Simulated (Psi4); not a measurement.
MP2, SCS-MP2 and SOS-MP2 from spin components

System: isocyanic acid (CHNO), singlet, geometry from GFN2-xTB. Level: MP2/3-21G in Psi4. Sums are taken with unrounded values, so a last digit can differ.

Here is a job for Psi4.
```
memory 2 GB

molecule mol {
0 1
N    -1.090199    0.195504    0.263220
C     0.048134   -0.049398    0.013786
O     1.145452   -0.105508   -0.338827
H    -1.821018   -0.228081    0.785354
}

set {
  basis 3-21g
  reference rhf
}

energy('mp2')
print_variables()
```

It gave an SCF energy of -166.808927 Eh, a same-spin correlation energy of -0.089111 Eh and an opposite-spin one of -0.240999 Eh.

Problem. Work out the MP2, SCS-MP2 (6/5 and 1/3) and SOS-MP2 (1.3 and 0) correlation and total energies.

Solution. MP2: -0.240999 + (-0.089111) = -0.330110 Eh, total -167.139037 Eh, as the program printed. SCS-MP2: 1.2 × (-0.240999) + (-0.089111)/3 = -0.318902 Eh, total -167.127830 Eh. SOS-MP2: 1.3 × (-0.240999) = -0.313299 Eh, total -167.122226 Eh. Opposite spins carry 73 % of the MP2 correlation; same-spin pairs are already kept apart by exchange.
